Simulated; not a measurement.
Task: The protactinium ion Pa80+, 11 electrons, occupied as [Ne] 3s1. All-electron calculation, Dirac Kohn-Sham, BLYP, spin-unpolarised, spherical densities, finite nucleus; Fermi nuclear charge, rms radius 5.6995 fm. Program: a radial shooting solver on a logarithmic mesh with Libxc functionals. Some entries of the table are withheld. Estimate them.

orbital  occ.  eigenvalue (hartree)  <r> (bohr)
1s1/2       2                   (1)     0.01387
2s1/2       2             -1052.268     0.05673
2p1/2       2                   (2)         (3)
2p3/2       4                   (4)         (5)
3s1/2       1             -433.2005      0.1380

Result: 
(1) 1s1/2 eigenvalue (hartree): -4439.129
(2) 2p1/2 eigenvalue (hartree): -1029.847
(3) 2p1/2 <r> (bohr): 0.04591
(4) 2p3/2 eigenvalue (hartree): -892.3558
(5) 2p3/2 <r> (bohr): 0.05562

Run time: the run behind this needed 0.06 s of wall time on one thread (processor not recorded).
